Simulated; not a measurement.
Cost and result up the ladder for mer-Cr(NCMe)3(CO)3 (C₉H₉CrN₃O₃) (25 atoms). The state is a singlet with charge 0. Geometry: r2SCAN-D4/def2-SVP.

Cartesian coordinates in Å:
```
C -1.8532 -2.2106 -1.3897
C -2.8709 -2.9651 -2.0933
C 2.5529 1.0225 1.6430
C 3.5787 1.7661 2.3465
C -1.1688 1.9835 -0.4198
C -1.8911 3.2118 -0.6834
C 1.3295 -2.2599 0.4795
C 1.4070 -0.5609 -1.4440
C -0.4903 -0.9974 1.7784
Cr 0.4162 -0.7083 0.1520
N -1.0083 -1.6464 -0.8145
N 1.7529 0.3801 1.0859
N -0.5876 0.9965 -0.2090
O 1.9109 -3.2479 0.6880
O 2.0475 -0.5275 -2.4092
O -1.0117 -1.2312 2.7866
H -2.6185 -4.0382 -2.0967
H -2.9569 -2.6302 -3.1395
H -3.8542 -2.8460 -1.6107
H 4.4068 1.0980 2.6344
H 3.1740 2.2248 3.2629
H 3.9900 2.5675 1.7120
H -1.8217 3.8940 0.1784
H -2.9557 3.0012 -0.8712
H -1.4774 3.7235 -1.5666
```

The program on 2 threads of AMD EPYC 7R13 on a shared host and a share (18 GiB) of an NVIDIA H100 80GB HBM3. Times are rough, and most runs start from the orbitals of an earlier one. No level here is sound enough to serve as a yardstick. Binding counts from free atoms at the same level (C triplet, Cr septet, N quartet, O triplet, H doublet; other spins of the atoms weren't run), without zero-point energy or a counterpoise term.

Single mean-field runs in def2-TZVP are fitted with def2-universal-jkfit. No other spin state of charge 0 was run. Another isomer (singlet) lies 0.34 eV lower at PBE0-D4/def2-TZVP; other spin states weren't run for this one.

Run but left out: HF/STO-3G (restricted singlet, unstable in another Hartree–Fock run and untested here); MP2/def2-TZVP, CCSD(T)/def2-SVP (restricted singlet, unstable towards broken spin symmetry).

```json
{"level": "PBE-D4/def2-SVP", "functions": "286", "wall time": "3.3 s"}
{"level": "PBE0-D4/def2-TZVP", "functions": "564", "wall time": "3.7 s"}
{"level": "PBE0-D4/def2-SVP", "functions": "286", "wall time": "4 s"}
{"level": "PBE-D4/def2-TZVP (with forces)", "functions": "564", "wall time": "4.6 s"}
{"level": "r2SCAN-D4/def2-TZVP", "functions": "564", "wall time": "5 s"}
{"level": "B97M-V/def2-TZVP", "functions": "564", "wall time": "6.5 s"}
```

**Question.** Estimate what each level gives for the binding energy per atom (eV).

**Answer.** 
| level | binding energy per atom (eV) | remarks |
| --- | --- | --- |
| PBE-D4/def2-SVP | 5.10 | restricted SCF unstable in HF |
| PBE0-D4/def2-TZVP | 4.77 | restricted SCF unstable in HF |
| PBE0-D4/def2-SVP | 4.83 | restricted SCF unstable in HF |
| PBE-D4/def2-TZVP (with forces) | 5.03 | restricted SCF unstable in HF |
| r2SCAN-D4/def2-TZVP | 4.79 | restricted SCF unstable in HF |
| B97M-V/def2-TZVP | 4.75 | restricted SCF unstable in HF |
